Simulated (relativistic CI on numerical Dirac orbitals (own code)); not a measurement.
# Slater and spin-orbit integrals, Bk4+

Method of calculation: Dirac-Coulomb-Breit CI, orbitals from a KLI potential per configuration, model QED (radiative potential, 1s self-energy scaled to tabulated hydrogen-like ionisation energies), valence Slater integrals scaled by 0.85, P86 correlation energy added to each configuration (own radial code, finite nucleus).

Slater integrals F^k, G^k are unscaled and averaged over j, outside the closed core [Rn]; ζ comes from projecting the Hamiltonian with its Breit term on Σ l·s of the shell.

- 5f7: F^2(5f,5f) = 89135, F^4(5f,5f) = 58388, F^6(5f,5f) = 42926, ζ(5f) = 3436 cm⁻¹; <r>(5f) = 1.12, <r^2>(5f) = 1.493 (bohr units).
- 5f6 7s: F^2(5f,5f) = 92307, F^4(5f,5f) = 60715, F^6(5f,5f) = 44731, ζ(5f) = 3650.2, G^3(5f,7s) = 5688.2 cm⁻¹; <r>(5f) = 1.087, <r^2>(5f) = 1.397, <r>(7s) = 2.814, <r^2>(7s) = 8.76 (bohr units).
- 5f6 8s: F^2(5f,5f) = 92690, F^4(5f,5f) = 60996, F^6(5f,5f) = 44948, ζ(5f) = 3655.1, G^3(5f,8s) = 1855.8 cm⁻¹; <r>(5f) = 1.083, <r^2>(5f) = 1.384, <r>(8s) = 5.047, <r^2>(8s) = 28.24 (bohr units).

Averages of the first 4 configurations, taken without configuration mixing, which lowers the lowest level and can move excited configurations by several eV; other configurations of the list can lie among them:

```csv
Configuration,Parity,States,Average energy above the lowest level (eV)
5f7,odd,3432,9.6
5f6 7s,even,6006,25.9
5f6 8s,even,6006,43.0
5f5 7s2,odd,2002,47.8
```

Run time: the calculation behind this needed 1.6 s on one thread (processor not recorded).
